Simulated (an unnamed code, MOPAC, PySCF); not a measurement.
Pair of molecules: GeH4 (SMILES [GeH4]) (first 5 atoms) with CH6Si (SMILES C[SiH3]); geometry from B3LYP-D3(BJ)/def2-TZVP, rigid monomers moved along the line of their centres of mass till Ge1···H10 is 2.91 Å.
(charge 0, multiplicity 1):
```json
[
 {"atom": "Ge", "x (Å)": "0.1870", "y (Å)": "-0.1501", "z (Å)": "0.2054"},
 {"atom": "H", "x (Å)": "0.7029", "y (Å)": "-1.1953", "z (Å)": "1.2046"},
 {"atom": "H", "x (Å)": "0.8688", "y (Å)": "-0.3583", "z (Å)": "-1.1547"},
 {"atom": "H", "x (Å)": "0.4969", "y (Å)": "1.2577", "z (Å)": "0.7319"},
 {"atom": "H", "x (Å)": "-1.3327", "y (Å)": "-0.3117", "z (Å)": "0.0450"},
 {"atom": "C", "x (Å)": "-1.2587", "y (Å)": "0.3145", "z (Å)": "3.5921"},
 {"atom": "Si", "x (Å)": "0.4925", "y (Å)": "-0.0857", "z (Å)": "4.1348"},
 {"atom": "H", "x (Å)": "-1.4213", "y (Å)": "1.3934", "z (Å)": "3.5672"},
 {"atom": "H", "x (Å)": "-1.9840", "y (Å)": "-0.1206", "z (Å)": "4.2822"},
 {"atom": "H", "x (Å)": "-1.4667", "y (Å)": "-0.0814", "z (Å)": "2.5970"},
 {"atom": "H", "x (Å)": "1.4825", "y (Å)": "0.5698", "z (Å)": "3.2477"},
 {"atom": "H", "x (Å)": "0.7294", "y (Å)": "-1.5491", "z (Å)": "4.0987"},
 {"atom": "H", "x (Å)": "0.7225", "y (Å)": "0.3910", "z (Å)": "5.5208"}
]
```

| level | interaction energy (meV) | minus MP2/CBS(def2-SVPD, def2-TZVPPD) + ΔCCSD(T)/def2-SVPD | cost |
|---|---|---|---|
| PM3 | 40.3 | 55.4 | - |
| PM6 | 3953.2 | 3968.3 | - |
| HF/6-31G* | 139.2 | 154.3 | - |
| HF/6-31G* (no counterpoise) | 125.3 | 140.4 | - |
| HF/def2-SVPD | 138.5 | 153.6 | - |
| PBE/def2-TZVPPD | 38.9 | 54.0 | ×1 |
| r2SCAN-D3(BJ)/def2-TZVPPD | -22.2 | -7.1 | ×2 |
| r2SCAN-D4/def2-TZVPPD | -17.2 | -2.1 | ×2 |
| PBE0/def2-TZVPPD | 37.4 | 52.5 | ×2 |
| M06-2X/6-31G* (no counterpoise) | -56.2 | -41.1 | - |
| MP2/6-31G* (no counterpoise) | 27.2 | 42.3 | - |
| MP2/def2-SVPD | 10.9 | 26.0 | - |
| MP2/def2-TZVPPD | -6.5 | 8.6 | ×0.9 |
| MP2/CBS(def2-SVPD, def2-TZVPPD) + ΔCCSD(T)/def2-SVPD | -15.1 | 0.0 | ×7 |

 The comparison column counts from a level with limits of its own.

The rows run from -56.2 (M06-2X/6-31G* (no counterpoise)) to 3953.2 meV (PM6). From def2-SVPD to def2-TZVPPD MP2 changes by -17.4.

Monomers are frozen at their geometry in the pair; levels with a basis set take the counterpoise correction. Rows marked so take none.

Correlated levels freeze the cores. Filled d and f shells under p-block atoms count as core. CBS(a, b) extrapolates the correlation energy as X⁻³ and adds the Hartree–Fock energy of set b. Rows in 6-31G* carry no dispersion term and start afresh at each structure (6-31G* with six Cartesian d functions); the Pople sets are all-electron and without relativity. MP2/6-31G* freezes PySCF's default core, which leaves 3d correlated. The state reached by PM3, PM6 isn't checked.

The values were computed with the unnamed code; MOPAC for PM3, PM6 (differences of heats of formation); PySCF for 6-31G* rows, the dispersion terms. Values without a source in brackets are computed.

Costs are rough ratios of core time to PBE/def2-TZVPPD (about 11 s over the structures, on one shared machine); a dash marks a level with no comparable run of its own.
